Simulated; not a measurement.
Reactions of CH8NSbSi, SMILES `[CH3][Sb]([NH2])[SiH3]`.

Calculated with an electronic-structure code (gas phase, PBE0-D4/def2-TZVP geometries, no zero-point term in ΔE). CCSD(T)/CBS is the MP2 limit (def2-TZVPP, def2-QZVPP) plus CCSD(T) − MP2 in def2-TZVPP, frozen cores. This one scheme is used for every species. Functionals use def2-TZVPP. Elements past krypton have def2 core potentials. For Ge, Sb, Te outer-core shells are correlated without core-valence functions, which leaves a few kJ/mol of doubt a bond. Scalar relativity is left out up to krypton. One conformer a species, not always the lowest.

```tsv
reaction	ωB97X-V (eV)	HF/CBS(def2) (eV)
`[CH3][Sb]([NH2])[SiH3]` + `N#CCCO` → `COCCC#N` + `[NH2][SbH][SiH3]`	0.65	0.58
`[CH3][Sb]([NH2])[SiH3]` + `O=COCF` → `O=COC(F)[SiH3]` + `[CH3][SbH][NH2]`	0.55	0.54
`[CH3][Sb]([NH2])[SiH3]` + `C[S][GeH]([F])[F]` → `C[S][Ge]([CH3])([F])[F]` + `[NH2][SbH][SiH3]`	-0.28	-0.29
`[CH3][Sb]([NH2])[SiH3]` + `C=C[Si](N)(O)Cl` → `C=C[Si](N)(Cl)O[SiH3]` + `[CH3][SbH][NH2]`	-0.85	-1.16
`[CH3][Sb]([NH2])[SiH3]` + `Cl[SiH]1CN1` → `[SiH3][Si]1(Cl)CN1` + `[CH3][SbH][NH2]`	0.17	0.20
`[CH3][Sb]([NH2])[SiH3]` + `C=C=C(N)F` → `C=C=C(F)N[SiH3]` + `[CH3][SbH][NH2]`	-0.24	-0.39
`[CH3][Sb]([NH2])[SiH3]` + `O=C[TeH]` → `O=C[Te][SiH3]` + `[CH3][SbH][NH2]`	-0.31	-0.37
```

Q: Give the CCSD(T)/CBS values in the same order. (An estimate is asked.)

A: the program gave: 0.79, 0.62, -0.24, -0.80, 0.23, -0.21, -0.32 eV.

Largest T1 diagnostic: 0.016, for `O=C[TeH]`.

Wall times of runs on species here (5 to 15 atoms): PBE0-D4/def2-TZVPP single point (17 runs), 1.2 to 6 s each on 2 to 4 threads, plus one NVIDIA H100 GPU for 3 of the runs; PBE0-D4/def2-TZVP vibrational analysis (8 runs), 34 s to 4.4 min each on 2 to 4 threads, plus one NVIDIA H100 GPU for one of the runs. They ran on various AMD EPYC, Arm Neoverse and Intel Xeon processors (where recorded). Some hosts and some GPUs were shared, so the times are rough. The program was a development build.
